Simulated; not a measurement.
A set of 12 reactions (substitution), with CCSD(T)/CBS values in kJ/mol:

```json
{"reaction": "`C=[C]([SiH3])[GeH3]` + NH₃ → `C=C(N)[SiH3]` + GeH₄", "ΔE": "45.4"}
{"reaction": "`C=CCB(Cl)Cl` + `OCF` → `C=CCOCF` + `ClBCl`", "ΔE": "85.0"}
{"reaction": "`C[C@H](F)[C@H](F)C(F)F` + `OC(F)F` → `CC(F)OC(F)F` + `FCC(F)F`", "ΔE": "22.9"}
{"reaction": "`NB(F)[CH2][GeH3]` + `BO` → `BO[CH2][GeH3]` + `NBF`", "ΔE": "117.5"}
{"reaction": "`COC(F)F` + HBr → `FC(F)Br` + CH₃OH", "ΔE": "47.4"}
{"reaction": "`C[CH2][GeH2][CH3]` + `FCSS` → `CSSCF` + `[CH3][GeH2][CH3]`", "ΔE": "-14.0"}
{"reaction": "`C[SiH]1CSS1` + `C1NCS1` → `CN1CSC1` + `C1[SiH2]SS1`", "ΔE": "64.1"}
{"reaction": "`C=C[CH2][GeH3]` + `N[SiH3]` → `[SiH3]N[CH2][GeH3]` + `C=C`", "ΔE": "59.9"}
{"reaction": "`CC=[Se]` + H₂Te → `[Se]=C[TeH]` + CH₄", "ΔE": "-21.5"}
{"reaction": "`CC[SiH2]C#N` + `[F][Al]([Cl])[SeH]` → `C[Se][Al]([F])[Cl]` + `C[SiH2]C#N`", "ΔE": "-0.1"}
{"reaction": "`C/N=C(/F)Cl` + HCl → `CN=C(Cl)Cl` + H–F", "ΔE": "-2.3"}
{"reaction": "`Cl[CH2][ZnH]` + `[SiH3][TeH]` → `[SiH3][Te]CCl` + `[ZnH2]`", "ΔE": "29.7"}
```

Computed with an electronic-structure code on PBE0-D4/def2-TZVP structures; ΔE is electronic, products minus reactants. CCSD(T)/CBS is the MP2 limit (def2-TZVPP, def2-QZVPP) plus CCSD(T) − MP2 in def2-TZVPP, frozen cores. This one scheme is used for every species. DFT in def2-TZVPP. B3LYP here is the variant with VWN-RPA as its local correlation; programs differ in this. def2 core potentials past Kr. For Br, Ge, Se, Te outer-core shells are correlated without core-valence functions, which leaves a few kJ/mol of doubt a bond. Scalar relativity is left out up to krypton. Each species was taken in one conformer, which may not be the lowest. Close contacts that the SMILES don't draw, and that count in the energies: S···Si 2.68 Å in `C[SiH]1CSS1`; S···Si 2.66 Å in `C1[SiH2]SS1`.

Question: Give the mean, mean absolute and largest difference (level minus CCSD(T)/CBS, kJ/mol) for: PBE-D4, r2SCAN-D4, PBE0-D4, ωB97X-V, ωB97M-V, B2PLYP, PBE, r2SCAN, PBE0, B3LYP, HF/def2-TZVPP, MP2/def2-TZVPP, CCSD/def2-TZVPP, SCS-MP2/def2-QZVPP. (An estimate is asked.)

Answer: the program gave:
```
             level  mean  mean absolute  largest
            PBE-D4  -4.3            5.5    -21.1
         r2SCAN-D4  -1.3            4.8    -19.0
           PBE0-D4  -0.6            3.2    -17.4
           ωB97X-V   0.0            6.3     16.9
           ωB97M-V   1.1            4.4     14.4
            B2PLYP  -2.3            4.5    -12.7
               PBE  -4.3            6.6    -24.2
            r2SCAN  -1.4            5.2    -19.8
              PBE0  -0.7            4.6    -20.4
             B3LYP  -3.6            7.6    -21.8
     HF/def2-TZVPP   2.0           12.4     30.6
    MP2/def2-TZVPP   0.2            3.1     -6.9
   CCSD/def2-TZVPP   2.0            4.4     11.6
SCS-MP2/def2-QZVPP  -1.5            1.8     -4.0
```

The largest T1 diagnostic in the set is 0.016, for `[ZnH2]` (customary mark 0.02).

CCSD(T)/CBS is a level of theory with its own doubt, and the functionals carry their triple-zeta basis error, so these figures describe this set and don't rank the functionals.

Wall-clock times of runs on species here (2 to 14 atoms): PBE-D4/def2-TZVPP single point (48 runs), 0.2 to 16 s each on 2 to 4 threads, plus one NVIDIA H100 GPU for 2 of the runs; r2SCAN-D4/def2-TZVPP single point (48 runs), 0.5 to 18 s each on 2 to 4 threads, plus one NVIDIA H100 GPU for 2 of the runs; B97M-V/def2-TZVPP single point (39 runs), 0.45 to 16 s each on 2 to 4 threads, plus one NVIDIA H100 GPU for one of the runs; CCSD(T)/def2-QZVPP single point (15 runs), 0.75 s to 2.8 min each on 2 to 4 threads, plus one NVIDIA H100 GPU for 4 of the runs; MP2/def2-QZVPP single point (31 runs), 4.2 to 54 s each on 2 to 4 threads, plus one NVIDIA H100 GPU for 2 of the runs; PBE0-D4/def2-TZVP vibrational analysis (39 runs), 1.2 s to 5 min each on 2 to 4 threads, plus one NVIDIA H100 GPU for 2 of the runs. They ran on various AMD EPYC, Arm Neoverse and Intel Xeon processors (where recorded). Some hosts and some GPUs were shared, so the times are rough. The program was a development build.
